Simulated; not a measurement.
Mo2+, configuration [Kr] 4d3 5p1 (not the ground configuration).

Calculated with a radial shooting solver on a logarithmic mesh with Libxc functionals: scalar-relativistic Kohn-Sham, LDA (Slater exchange, Perdew-Wang correlation), spin-unpolarised, spherical densities, finite nucleus; Fermi nuclear charge, rms radius 4.4091 fm.

Energy parts (hartree):
total: -4043.18450
kinetic: 4167.60206
electron-nucleus: -9713.88671
Hartree: 1621.52940
exchange-correlation: -118.42925

Orbitals (lengths in bohr, moments of r in powers of bohr; r(max) is where P^2 peaks):
orbital  occ.  eigenvalue (hartree)   r(max)
1s          2             -728.3209  0.02290
2s          2             -103.6622   0.1298
2p          6             -92.83807   0.1036
3s          2             -18.36188   0.3841
3p          6             -14.81494   0.3774
3d         10              -9.02493   0.3219
4s          2              -3.23118   0.9843
4p          6              -2.26827    1.063
4d          3              -0.91817    1.319
5s          0              -0.74315    2.534
5p          1              -0.54158    2.992
4f          0              -0.19355    4.604

The highest occupied level is 5p at -14.737 eV. The configuration is held as typed, so some empty levels lie below it. The density falls to 0.001 e/bohr^3 at r = 4.28 bohr. The electron density at the nucleus is 9.227e+04 e/bohr^3 (large components only). Summed over all electrons, <r^2> = 38.99 bohr^2, which gives a Langevin (diamagnetic) susceptibility term of -30.9 x 10^-6 cm^3/mol.

Timing: the calculation behind this needed 0.16 s on one thread (processor not recorded).
